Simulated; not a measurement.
Reaction (cleavage of the B–Si bond): `C[SiH2]B(C)C` + `O=CO` → `CB(C)OC=O` + `C[SiH3]`

Computed with an electronic-structure code on PBE0-D4/def2-TZVP structures; ΔE is electronic, products minus reactants. CBS: MP2 limit from def2 TZ/QZ plus the TZ coupled-cluster correction, frozen cores. This one scheme is used for every species. DFT in def2-TZVPP. B3LYP here is the variant with VWN-RPA as its local correlation; programs differ in this. One conformer a species, not always the lowest.

| level | ΔE (kJ/mol) | difference from CCSD(T)/CBS |
| --- | --- | --- |
| PBE-D4 | -117.3 | 17.7 |
| r2SCAN-D4 | -131.7 | 3.3 |
| PBE0-D4 | -123.1 | 11.9 |
| B3LYP-D4 | -135.1 | -0.1 |
| ωB97X-V | -134.2 | 0.8 |
| ωB97M-V | -137.9 | -2.9 |
| B2PLYP | -140.1 | -5.1 |
| PBE | -119.2 | 15.8 |
| r2SCAN | -132.4 | 2.6 |
| PBE0 | -125.1 | 9.9 |
| B3LYP | -138.2 | -3.2 |
| HF/def2-TZVPP | -154.8 | -19.8 |
| MP2/def2-TZVPP | -139.4 | -4.4 |
| SCS-MP2/def2-TZVPP | -142.1 | -7.1 |
| CCSD/def2-TZVPP | -138.6 | -3.6 |
| CCSD(T)/def2-TZVPP | -136.9 | -1.9 |
| HF/def2-QZVPP | -155.8 | -20.8 |
| MP2/def2-QZVPP | -138.7 | -3.7 |
| SCS-MP2/def2-QZVPP | -141.3 | -6.3 |
| HF/CBS(def2) | -155.9 | -20.9 |
| MP2/CBS(def2) | -137.6 | -2.6 |
| CCSD/CBS(def2) | -136.7 | -1.7 |
| CCSD(T)/CBS | -135.0 | 0 |

Largest T1 diagnostic among the species: 0.016.

The D4 term adds +3.1 kJ/mol with B3LYP and +2.0 kJ/mol with PBE0; it sums over pairs of atoms, weighted by their polarisabilities, and B3LYP, whose exchange is more repulsive, gets the larger term. In def2-TZVPP, CCSD(T) changes the Hartree–Fock value by +18.0 kJ/mol (the triples alone add +1.7 kJ/mol) and MP2 changes it by +15.4 kJ/mol. From PBE to PBE0 (25 % exact exchange), in def2-TZVPP and without D4, ΔE moves by −5.9 kJ/mol.

CCSD(T)/CBS has its own doubt, a few kJ/mol and more with outer-core shells, so smaller differences from it don't rank the levels.

Wall-clock times of runs on species here (5 to 16 atoms): PBE-D4/def2-TZVPP single point (4 runs), 0.75 to 3 s each on 2 to 4 threads; B3LYP-D4/def2-TZVPP single point (4 runs), 0.9 to 6 s each on 2 to 4 threads; MP2/def2-QZVPP single point (2 runs), 34 s each on 4 threads; CCSD(T)/def2-QZVPP single point, 8 min on 2 threads. They ran on various AMD EPYC and Arm Neoverse processors. The hosts were shared, so the times are rough. The program was a development build.
